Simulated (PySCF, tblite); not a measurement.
Isomers of C7H8Cl (doublet state). Calculated harmonic vibrations of the isolated species, GFN2-xTB (tblite), most abundant isotopes, no scaling. Errors from tens to a few hundred cm⁻¹ against measured bands are possible. One conformer each. Open shells enter through the occupations alone, without spin polarisation, and single modes of such species can be off by tens of per cent.

Electronic energies: B3LYP/pcH-1 single points on the GFN2-xTB geometries (PySCF, gas phase).

```
                    SMILES  electronic energy, lowest = 0 (kJ/mol)
           C[C]1CC=CC=C1Cl                                    27.3
      CC1=CC=C[CH][C@H]1Cl                                     0.0
           CC1=CC=CC[C]1Cl                                    21.6
C[C@@]12[CH]C[C@@H]1C=C2Cl                                   282.6
```

**Question.** How do GFN2-xTB zero-point energies change the relative energies?

**Answer.** 
```tsv
SMILES	ZPE (kJ/mol)	of it from modes above 1550 cm⁻¹	electronic (kJ/mol)	with ZPE, lowest = 0 (kJ/mol)	lowest mode (cm⁻¹)	rings
CC1=CC=C[CH][C@H]1Cl	327.0	155.6	0.0	0.0	77	1
CC1=CC=CC[C]1Cl	326.8	153.2	21.6	21.3	82	1
C[C]1CC=CC=C1Cl	325.8	153.0	27.3	26.1	39	1
C[C@@]12[CH]C[C@@H]1C=C2Cl	324.2	154.9	282.6	279.8	120	2
```

The zero-point energies span 2.8 kJ/mol, from `C[C@@]12[CH]C[C@@H]1C=C2Cl` to `CC1=CC=C[CH][C@H]1Cl`. The order is unchanged.

**Question.** And how do the electronic energies of GFN2-xTB itself compare?

**Answer.** `CC1=CC=C[CH][C@H]1Cl` 1.9; `CC1=CC=CC[C]1Cl` 0.0; `C[C]1CC=CC=C1Cl` 3.2; `C[C@@]12[CH]C[C@@H]1C=C2Cl` 206.9 kJ/mol, lowest = 0. Against the energies above, taken from the same isomer `CC1=CC=C[CH][C@H]1Cl`, the largest difference is 77.6 kJ/mol.

**Question.** What do entropy and thermal enthalpy add at 298.15 K and 1 bar (rigid rotor, harmonic oscillator, one conformer each)?

**Answer.** 
| SMILES | point group | symmetry number | S (J/(mol K)) | H − H(0) (kJ/mol) | ZPE + H − H(0) − TS (kJ/mol) |
| --- | --- | --- | --- | --- | --- |
| CC1=CC=C[CH][C@H]1Cl | C1 | 1 | 385.2 | 24.64 | 236.8 |
| CC1=CC=CC[C]1Cl | Cs | 1 | 376.8 | 23.77 | 238.2 |
| C[C]1CC=CC=C1Cl | Cs | 1 | 383.0 | 24.05 | 235.7 |
| C[C@@]12[CH]C[C@@H]1C=C2Cl | C1 | 1 | 371.9 | 23.63 | 236.9 |

S holds R ln(2S + 1) for the spin.

Wall time of the runs with 16 atoms in the input: PySCF (4 runs), 91 s to 2.5 min each. They ran on one thread of Arm Neoverse N1 or Arm Neoverse V1. The hosts were shared, so the times are rough.
